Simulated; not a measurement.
Values are calculated unless marked as measured or tabulated.
Task: Ionisation of Cf3+, [Rn] 5f9, to Cf4+, [Rn] 5f8, under several functionals. Scalar-relativistic Kohn-Sham, spin-polarised, spherical densities, finite nucleus; open shells are filled with parallel spins first (spin-orbit coupling, left out, can overturn this in heavy ions); a radial shooting solver on a logarithmic mesh with Libxc functionals. The NIST Atomic Spectra Database gives 37.7 eV (semi-empirical). Rank these functionals by the error of their Delta-SCF ionisation energy: OLYP; LDA (Slater exchange, Perdew-Zunger correlation); TASK exchange with Perdew-Wang LDA correlation; LDA (Slater exchange, Perdew-Wang correlation); exchange-only LDA; PW91; AM05; MS2 meta-GGA; r2SCAN; SCAN.

Result: From best to worst: r2SCAN 37.991 eV (+0.291); TASK exchange with Perdew-Wang LDA correlation 37.376 eV (-0.324); exchange-only LDA 37.253 eV (-0.447); SCAN 38.455 eV (+0.755); MS2 meta-GGA 38.706 eV (+1.006); PW91 38.953 eV (+1.253); AM05 38.987 eV (+1.287); OLYP 39.086 eV (+1.386); LDA (Slater exchange, Perdew-Wang correlation) 39.265 eV (+1.565); LDA (Slater exchange, Perdew-Zunger correlation) 39.315 eV (+1.615). Open shells are spherical and high-spin; term and fine-structure splittings are not resolved. Spin-orbit splitting is averaged out at the scalar-relativistic level.

Run times: 20 timed runs behind this took 0.39 to 0.47 s of wall time each (median 0.43 s), on one thread (processor not recorded).
